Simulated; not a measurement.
Reactions of CH₄S₂Sn (`C[S][Sn][SH]`).

Program: an electronic-structure code. Geometries: PBE0-D4/def2-TZVP. ΔE: electronic, gas phase. CCSD(T)/CBS adds triple-zeta CCSD(T) − MP2 to the extrapolated MP2 energy (def2 sets, frozen cores). This one scheme is used for every species. DFT in def2-TZVPP. def2 core potentials past Kr. For Se, Sn outer-core shells are correlated without core-valence functions, which leaves a few kJ/mol of doubt a bond. Scalar relativity is left out up to krypton. Each species was taken in one conformer, which may not be the lowest.

```
                                                                 reaction  ωB97X-V (kJ/mol)  ωB97M-V (kJ/mol)  PBE0-D4 (kJ/mol)  CCSD(T)/CBS(def2) (kJ/mol)
                            `C[S][Sn][SH]` + CH₃OH → `C[O][Sn][S]C` + H₂S                47                51                61                          52
`C[S][Sn][SH]` + `CC(C)[O][Sn][Cl]` → `CC(C)[O][Sn][SH]` + `C[S][Sn][Cl]`                10                10                 8                          10
                      `C[S][Sn][SH]` + `CBCl` → `[CH3][Sn][SH]` + `CSBCl`                49                49                52                          51
                   `C[S][Sn][SH]` + `O[Si]S` → `[OH][Sn][SH]` + `CS[Si]S`                55                59                55                          57
       `C[S][Sn][SH]` + `S[SiH](Cl)Cl` → `CS[SiH](Cl)Cl` + `[SH][Sn][SH]`                -8                -8                -7                          -5
                   `C[S][Sn][SH]` + `CSB(C)C` → `C[S][Sn][S]C` + `CB(C)S`                28                28                27                          27
  `C[S][Sn][SH]` + `C[O][SnH2][SeH]` → `C[O][SnH2][Se]C` + `[SH][Sn][SH]`                -4                -4                -2                          -4
```

Largest T1 diagnostic: 0.017, for `[OH][Sn][SH]`.

Wall-clock times of runs on species here (3 to 14 atoms): PBE0-D4/def2-TZVPP single point (21 runs), 0.25 to 9.5 s each on 2 to 4 threads, plus one NVIDIA H100 GPU for 4 of the runs; PBE0-D4/def2-TZVP vibrational analysis (13 runs), 2.9 s to 8.4 min each on 2 to 4 threads, plus one NVIDIA H100 GPU for one of the runs. They ran on AMD EPYC 7R13 or Arm Neoverse V1 (where recorded). Some hosts and some GPUs were shared with other jobs. The program was a development build.
